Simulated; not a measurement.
Minus the highest occupied eigenvalue as an estimate of the ionisation energy, Ac40+ to Ac59+. The LB94 potential has the -1/r tail that LDA and GGA lack but no energy functional. Calculated with a radial shooting solver on a logarithmic mesh with Libxc functionals: Dirac Kohn-Sham, LB94 model potential, spin-unpolarised, spherical densities, finite nucleus; open shells fill j = l - 1/2 first; Fermi nuclear charge, rms radius 5.6697 fm.

Ac40+: configuration [Kr] 4d10 4f3; HOMO 4f5/2; -e(HOMO) (eV) 1804.6; <r> (bohr) 0.318; IE, NIST (eV) 1820; kind theory
Ac41+: configuration [Kr] 4d10 4f2; HOMO 4f5/2; -e(HOMO) (eV) 1875.9; <r> (bohr) 0.315; IE, NIST (eV) 1900; kind theory
Ac42+: configuration [Kr] 4d10 4f1; HOMO 4f5/2; -e(HOMO) (eV) 1948.4; <r> (bohr) 0.312; IE, NIST (eV) 1970; kind theory
Ac43+: configuration [Kr] 4d10; HOMO 4d5/2; -e(HOMO) (eV) 2293.4; <r> (bohr) 0.339; IE, NIST (eV) 2298; kind theory
Ac44+: configuration [Kr] 4d9; HOMO 4d5/2; -e(HOMO) (eV) 2361.3; <r> (bohr) 0.337; IE, NIST (eV) 2362; kind theory
Ac45+: configuration [Kr] 4d8; HOMO 4d5/2; -e(HOMO) (eV) 2429.8; <r> (bohr) 0.335; IE, NIST (eV) 2430; kind theory
Ac46+: configuration [Kr] 4d7; HOMO 4d5/2; -e(HOMO) (eV) 2499.0; <r> (bohr) 0.332; IE, NIST (eV) 2503; kind theory
Ac47+: configuration [Kr] 4d6; HOMO 4d5/2; -e(HOMO) (eV) 2568.8; <r> (bohr) 0.330; IE, NIST (eV) 2572; kind theory
Ac48+: configuration [Kr] 4d5; HOMO 4d5/2; -e(HOMO) (eV) 2639.3; <r> (bohr) 0.328; IE, NIST (eV) 2639; kind theory
Ac49+: configuration [Kr] 4d4; HOMO 4d3/2; -e(HOMO) (eV) 2761.2; <r> (bohr) 0.319; IE, NIST (eV) 2762; kind theory
Ac50+: configuration [Kr] 4d3; HOMO 4d3/2; -e(HOMO) (eV) 2834.4; <r> (bohr) 0.317; IE, NIST (eV) 2833; kind theory
Ac51+: configuration [Kr] 4d2; HOMO 4d3/2; -e(HOMO) (eV) 2908.1; <r> (bohr) 0.315; IE, NIST (eV) 2908; kind theory
Ac52+: configuration [Kr] 4d1; HOMO 4d3/2; -e(HOMO) (eV) 2982.5; <r> (bohr) 0.313; IE, NIST (eV) 2980; kind theory
Ac53+: configuration [Kr]; HOMO 4p3/2; -e(HOMO) (eV) 3269.7; <r> (bohr) 0.326; IE, NIST (eV) 3264; kind theory
Ac54+: configuration [Ar] 3d10 4s2 4p5; HOMO 4p3/2; -e(HOMO) (eV) 3342.2; <r> (bohr) 0.324; IE, NIST (eV) 3334; kind theory
Ac55+: configuration [Ar] 3d10 4s2 4p4; HOMO 4p3/2; -e(HOMO) (eV) 3415.3; <r> (bohr) 0.322; IE, NIST (eV) 3409; kind theory
Ac56+: configuration [Ar] 3d10 4s2 4p3; HOMO 4p3/2; -e(HOMO) (eV) 3488.9; <r> (bohr) 0.321; IE, NIST (eV) 3479; kind theory
Ac57+: configuration [Ar] 3d10 4s2 4p2; HOMO 4p1/2; -e(HOMO) (eV) 3833.2; <r> (bohr) 0.296; IE, NIST (eV) 3811; kind theory
Ac58+: configuration [Ar] 3d10 4s2 4p1; HOMO 4p1/2; -e(HOMO) (eV) 3913.5; <r> (bohr) 0.294; IE, NIST (eV) 3893; kind theory
Ac59+: configuration [Ar] 3d10 4s2; HOMO 4s1/2; -e(HOMO) (eV) 4126.7; <r> (bohr) 0.299; IE, NIST (eV) 4093; kind theory

Reference values: NIST Atomic Spectra Database (exp. = measured, semi-emp. = semi-empirical, theory = theoretical value adopted there). Spin polarisation and multiplet splitting are left out.

Beside tabulated values, note that spin-unpolarised runs miss the spin-polarisation part of the exchange energy of open shells.

Run times: 20 timed runs behind this took 0.08 to 0.12 s of wall time each (median 0.1 s), on one thread (processor not recorded).
